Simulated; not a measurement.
Two members of one family (C nanocrystals, hexagonal, H-capped), computed with an electronic-structure code in the gas phase. A negative affinity means that the extra electron isn't bound at that geometry and level; within about 0.2 eV of zero the sign isn't settled. Binding counts from free atoms in the multiplicity of their measured ground term, without zero-point energy. Sets without diffuse functions give affinities that are too small. A dash marks a value that wasn't run or was left out as unsound. The structures are stationary points that may keep the symmetry of their start. Remarks come from the PBE and PBE0 runs and from stability tests at other levels; not every state was tested. A HOMO above zero means that the electron is unbound at that level and held by the basis, or that self-interaction error raises the level; the energy of removing that electron tells which.

First: C30H34 (singlet, charge 0, PBE-D4/def2-SVP geometry).

Cartesian coordinates in Å:
```
C -1.137 2.435 1.439
C -0.089 1.498 2.057
C -2.321 0.292 2.460
C -0.800 0.239 2.674
C 1.643 2.295 0.336
C 0.940 1.058 0.974
C 1.983 0.083 1.594
C -0.253 -1.025 1.999
C 1.259 -1.167 2.215
C 2.979 -0.377 0.521
C 1.728 -2.473 1.556
C -1.888 1.674 0.338
C -2.602 0.416 0.954
C -0.166 2.472 -1.392
C 1.351 2.363 -1.173
C -0.898 1.238 -0.782
C 0.164 0.288 -0.143
C -2.081 -0.845 0.253
C -0.559 -0.976 0.484
C 1.870 1.081 -1.846
C 1.171 -0.176 -1.244
C 2.210 -1.124 -0.577
C -0.023 -2.251 -0.206
C 1.485 -2.375 0.041
C -1.657 0.439 -1.882
C -2.372 -0.812 -1.253
C -0.677 -0.019 -2.972
C 0.369 -0.944 -2.335
C -1.868 -2.121 -1.879
C -0.343 -2.196 -1.705
H -1.841 2.800 2.213
H -0.659 3.346 1.033
H 0.470 2.037 2.852
H -2.779 1.127 3.026
H -2.785 -0.638 2.851
H -0.577 0.185 3.761
H 1.306 3.232 0.825
H 2.738 2.254 0.505
H 2.525 0.634 2.394
H -0.765 -1.915 2.429
H 1.458 -1.206 3.306
H 3.529 0.485 0.099
H 3.761 -1.026 0.963
H 2.794 -2.679 1.781
H 1.153 -3.328 1.971
H -2.647 2.342 -0.126
H -3.697 0.490 0.782
H -0.543 3.414 -0.943
H -0.383 2.560 -2.477
H 1.858 3.248 -1.612
H -2.578 -1.737 0.697
H 2.970 1.013 -1.727
H 1.699 1.138 -2.941
H 2.917 -1.458 -1.368
H -0.538 -3.132 0.241
H 1.851 -3.298 -0.456
H -2.417 1.118 -2.327
H -3.468 -0.723 -1.400
H -0.191 0.850 -3.456
H -1.214 -0.539 -3.790
H 1.093 -1.279 -3.111
H -2.345 -2.986 -1.371
H -2.156 -2.195 -2.947
H 0.042 -3.121 -2.184
```

```json
{"level": "PBE-D4/def2-SVP", "HOMO (eV)": "-5.28", "LUMO (eV)": "0.29", "gap (eV)": "5.57", "vertical EA (eV)": "-1.63", "binding per atom (eV)": "5.12"}
{"level": "r2SCAN-D4/def2-SVP", "HOMO (eV)": "-5.47", "LUMO (eV)": "0.74", "gap (eV)": "6.22", "vertical EA (eV)": "–", "binding per atom (eV)": "4.98"}
{"level": "PBE0-D4/def2-SVP", "HOMO (eV)": "-6.46", "LUMO (eV)": "1.15", "gap (eV)": "7.62", "vertical EA (eV)": "-2.11", "binding per atom (eV)": "5.06"}
```

Remarks: HOMO above zero (-1 doublet).

Second: C33H36 (singlet, charge 0, PBE-D4/def2-SVP geometry).

Cartesian coordinates in Å:
```
C -2.005 -0.272 -2.343
C -2.546 -0.054 -0.923
C -2.273 -2.602 -1.101
C -2.720 -1.439 -0.200
C -1.372 2.223 -0.828
C -1.575 0.855 -0.115
C -2.109 1.056 1.332
C -1.864 -1.446 1.073
C -2.285 -0.335 2.044
C -1.136 1.932 2.135
C -1.419 -0.431 3.309
C -0.645 -0.977 -2.246
C -0.815 -2.365 -1.524
C 0.569 1.305 -2.167
C 0.097 2.423 -1.211
C 0.366 -0.092 -1.467
C -0.195 0.132 -0.027
C 0.068 -2.389 -0.269
C -0.376 -1.268 0.697
C 0.998 2.393 0.043
C 0.804 1.017 0.785
C 0.220 1.216 2.212
C 0.501 -1.289 1.969
C 0.047 -0.176 2.923
C 2.034 1.547 -2.557
C 1.728 -0.824 -1.336
C 1.549 -2.205 -0.620
C 2.898 1.480 -1.290
C 2.459 2.624 -0.366
C 2.707 0.097 -0.572
C 2.154 0.257 0.862
C 2.384 -2.287 0.663
C 1.975 -1.125 1.576
H -2.715 -0.870 -2.947
H -1.912 0.690 -2.883
H -3.527 0.467 -0.973
H -2.938 -2.707 -1.982
H -2.348 -3.558 -0.541
H -3.784 -1.575 0.089
H -2.005 2.290 -1.736
H -1.703 3.057 -0.177
H -3.095 1.563 1.257
H -1.977 -2.432 1.580
H -3.353 -0.483 2.309
H -1.028 2.930 1.671
H -1.533 2.130 3.150
H -1.761 0.280 4.088
H -1.516 -1.446 3.752
H -0.232 -1.137 -3.267
H -0.486 -3.178 -2.204
H -0.050 1.343 -3.088
H 0.219 3.405 -1.718
H -0.065 -3.366 0.249
H 0.688 3.217 0.720
H 0.941 1.841 2.784
H 0.365 -2.274 2.468
H 0.685 -0.208 3.832
H 2.133 2.545 -3.033
H 2.369 0.810 -3.314
H 2.119 -1.012 -2.356
H 1.849 -3.018 -1.315
H 3.967 1.605 -1.559
H 2.548 3.597 -0.897
H 3.114 2.698 0.524
H 3.696 -0.398 -0.520
H 2.859 0.867 1.462
H 2.195 -3.254 1.176
H 3.470 -2.261 0.440
H 2.589 -1.140 2.501
```

Problem. Estimate the same table for the second.

Solution. 
| level | HOMO (eV) | LUMO (eV) | gap (eV) | vertical EA (eV) | binding per atom (eV) |
| --- | --- | --- | --- | --- | --- |
| PBE-D4/def2-SVP | -5.19 | 0.23 | 5.42 | -1.53 | 5.17 |
| r2SCAN-D4/def2-SVP | -5.38 | 0.67 | 6.05 | – | 5.03 |
| PBE0-D4/def2-SVP | -6.36 | 1.09 | 7.46 | -2.02 | 5.11 |

Remarks: HOMO above zero (-1 doublet).

Wall times with 64 to 69 atoms in the input: PBE-D4/def2-SVP single point (4 runs), 7.5 to 8.5 s each; r2SCAN-D4/def2-SVP single point (2 runs), 7.5 to 13 s each; PBE0-D4/def2-SVP single point (8 runs), 4.7 to 40 s each; PBE-D4/def2-SVP relaxation (2 runs), 18 to 28 s each. They ran on one NVIDIA H100 GPU, with 2 threads of AMD EPYC 7R13. Launch command of the longest: `dft run in.yaml --threads 2 --pin off --events-out ev --progress --plain --max-ram 20480MiB --backend cuda --devices 0, --max-vram 18GiB`. The times give a sense of scale, and aren't a controlled comparison. The hosts and some GPUs were shared, so the times are rough. The program was a development build.
